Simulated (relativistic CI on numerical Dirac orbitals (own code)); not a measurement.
# What each ingredient does to the levels of Og17+

Base calculation: Dirac-Coulomb-Breit CI, orbitals from a KLI potential per configuration, model QED (radiative potential, 1s self-energy scaled to tabulated hydrogen-like ionisation energies up to Z = 110 and extrapolated), unscaled Slater integrals.

CI space (outside the closed core [Xe] 4f14 5d10): 5f14 6s2 6p6 6d, 5f14 6s2 6p6 7s, 5f14 6s2 6p6 6f, 5f14 6s2 6p5 6d2, 5f14 6s2 6p6 5g, 5f14 6s2 6p6 7p, 5f14 6s2 6p6 6g, 5f14 6s2 6p5 6d 6f, 5f14 6s2 6p6 7d, 5f14 6s 6p6 6d2, 5f13 6s2 6p6 6d 5g, 5f14 6s2 6p6 8s, 5f14 6s2 6p5 6d 7s, 5f13 6s2 6p6 6d2. Double excitations out of closed p, d and f shells are left out; levels of such configurations are missing from the list, as are those of other unlisted configurations, and high levels can miss mixing partners.

Variants: (1) valence Slater integrals scaled by 0.9; (2) QED terms removed; (3) one mean potential for all configurations. Shifts of the energy above 5f14 6s2 6p6 6d 2D_3/2, in cm⁻¹, for the lowest level and the first level of each name with at least 55 % of one term (blank where a level changes its place among those of its configuration and J or its character, or is not in the variant):

| Level | Base | Δ(1) | Δ(2) | Δ(3) |
| --- | --- | --- | --- | --- |
| 5f14 6s2 6p6 6d 2D_3/2 | 0 | 0 | 0 | 0 |
| 5f14 6s2 6p6 6d 2D_5/2 | 79076 | +41 | -128 | -104 |
| 5f14 6s2 6p6 7s 2S_1/2 | 354333 | -694 | -2174 | -648 |
| 5f14 6s2 6p6 7p 2P°_1/2 | 519069 | +1165 | -413 | -767 |
| 5f14 6s2 6p5 6d2 4D°_1/2 | 531927 | +2040 | +820 | -818 |
| 5f14 6s2 6p5 6d2 4G°_9/2 | 611194 | +1806 | +1039 | -749 |
| 5f14 6s2 6p5 6d2 2H°_11/2 | 625877 | +561 | +1035 | -777 |
| 5f14 6s2 6p6 5g 2G_7/2 | 638103 | -609 | +210 | +3064 |
| 5f14 6s2 6p6 5g 2G_9/2 | 643932 | -675 | +163 | +2822 |
| 5f14 6s2 6p5 6d2 2G°_9/2 | 652751 | -2112 | +1035 | -842 |
| 5f14 6s2 6p5 6d2 4G°_11/2 | 691745 | +1811 | +915 | -661 |
| 5f14 6s2 6p5 6d2 2P°_1/2 | 705069 | -5638 | +938 | -807 |
| 5f14 6s2 6p6 6f 2F°_5/2 | 744634 | -4949 | +381 | -567 |
| 5f14 6s2 6p5 6d 7s 4P°_1/2 | 873647 | +2235 | -1027 | -842 |

At this charge energies of transitions that change n are usually good to better than 1 %, and those within a shell (Δn = 0) to a few per cent.

Ionisation energy from the two ground configurations alone: base 313.906 eV.

LS names give the leading component of a level, which can be under half, so a name can repeat, a term be missing and a line seem to break the LS rules.

Timing: 4 timed runs behind this took 1.1 to 2.9 s of wall time each, on one thread of Arm Neoverse N1. The hosts were shared with other jobs, which can slow a run.
